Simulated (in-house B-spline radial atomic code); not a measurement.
A run on C⁺ (an excited or competing configuration) that did not converge. Method: scalar-relativistic (X2C) SCAN, spin-polarised, spherical fractional occupations, Fermi nucleus of rms radius 2.4702 fm; computed with a B-spline radial code for spherical atoms.

Command:
```bash
python run_scf.py task.json out
```
Settings (nuclear radius in fm, mass in u):
```
Z                6
configuration    [He] 2s1 2p1 3d1
hamiltonian      x2c
method           scan,scan
spin_polarised   True
nucleus          fermi
rms_radius       2.4702
atomic_mass      12.0
speed_of_light   137.035999084
```

First and last ten iterations of the last attempt (damped for 15 steps, keeping 80 % of the old Fock matrix, then DIIS):
```
 iter        energy (Eh)    residual
    1         -36.526168    1.19e-02
    2         -36.527242    7.07e-04
    3         -36.527247    5.55e-04
    4         -36.527251    4.37e-04
    5         -36.527253    3.45e-04
    6         -36.527254    2.73e-04
    7         -36.527255    2.17e-04
    8         -36.527255    1.73e-04
    9         -36.527256    1.38e-04
   10         -36.527256    1.10e-04
  111         267.010619    5.84e+01
  112         268.253855    5.86e+01
  113      169198.826111    8.15e+01
  114         272.214781    5.93e+01
  115       24539.578344    3.76e+02
  116       24485.862827    3.76e+02
  117       24615.042000    3.77e+02
  118       24615.117869    3.77e+02
  119       24615.615537    3.77e+02
  120       33803.947084    3.64e+02
 not converged after 120 iterations
```

The smallest residual met was 5.8e-05; the threshold is about 1e-07. No energy from this run should be used. Cost of the run: 2.1 s on 1 thread of Arm Neoverse V1 (shared host).
